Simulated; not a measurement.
C2+, configuration [He] 2s2.

All-electron calculation, scalar-relativistic Kohn-Sham, BLYP, spin-polarised, spherical densities, point nucleus. Program: a radial shooting solver on a logarithmic mesh with Libxc functionals.

Energy parts (hartree):
| part | energy |
|---|---|
| total | -36.53124 |
| kinetic | 36.47593 |
| electron-nucleus | -80.63847 |
| Hartree | 12.04958 |
| exchange-correlation | -4.41827 |

Orbitals (lengths in bohr, moments of r in powers of bohr; r(90%) holds 90 % of the orbital's charge):
orbital,occ.,eigenvalue (hartree),<r^4>,r(90%)
1s,2,-11.36320,0.02573,0.485
2s,2,-1.48103,8.456,2.12
2p,0,-1.16928,9.267,2.17

The highest occupied level is 2s at -40.301 eV. The density falls to 0.001 e/bohr^3 at r = 2.80 bohr. Summed over all electrons, <r^2> = 4.580 bohr^2, which gives a Langevin (diamagnetic) susceptibility term of -3.63 x 10^-6 cm^3/mol. For comparison, the ionisation energy in NIST's Atomic Spectra Database is 47.888 eV (measured). In exact Kohn-Sham theory the highest level is minus the ionisation energy, but local and semilocal functionals leave it too shallow, through self-interaction and a potential that decays too fast; potentials with the right tail come closer.

The run behind this needed 0.05 s on one thread (processor not recorded).
